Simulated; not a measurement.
Pd XXXV, configuration [Ne] 3s2 (the NIST ground configuration).

Calculated with a radial shooting solver on a logarithmic mesh with Libxc functionals: Dirac Kohn-Sham, LDA (Slater exchange, Perdew-Wang correlation), spin-unpolarised, spherical densities, point nucleus.

Energy parts (eV):
| part | energy |
|---|---|
| total | -111562.734 |
| kinetic | 117411.950 |
| electron-nucleus | -241524.595 |
| Hartree | 14658.034 |
| exchange-correlation | -2108.122 |

Orbitals (lengths in bohr, moments of r in powers of bohr; r(90%) holds 90 % of the orbital's charge):
| orbital | occ. | eigenvalue (eV) | <1/r> | r(90%) | small-component weight |
|---|---|---|---|---|---|
| 1s1/2 | 2 | -26099.89 | 48.21 | 0.0571 | 2.83e-02 |
| 2s1/2 | 2 | -5389.690 | 11.28 | 0.209 | 6.11e-03 |
| 2p1/2 | 2 | -5163.045 | 11.23 | 0.187 | 6.09e-03 |
| 2p3/2 | 4 | -4997.906 | 10.59 | 0.194 | 5.87e-03 |
| 3s1/2 | 2 | -2150.180 | 4.575 | 0.477 | 2.32e-03 |

The highest occupied level is 3s1/2 at -2150.2 eV. Summed over all electrons, <r^2> = 0.3945 bohr^2, which gives a Langevin (diamagnetic) susceptibility term of -0.312 x 10^-6 cm^3/mol. For comparison, the ionisation energy in NIST's Atomic Spectra Database is 2181 eV (semi-empirical). In exact Kohn-Sham theory the highest level is minus the ionisation energy, but local and semilocal functionals leave it too shallow, through self-interaction and a potential that decays too fast; potentials with the right tail come closer.

Timing: the calculation behind this took 0.06 s on one thread (processor not recorded).
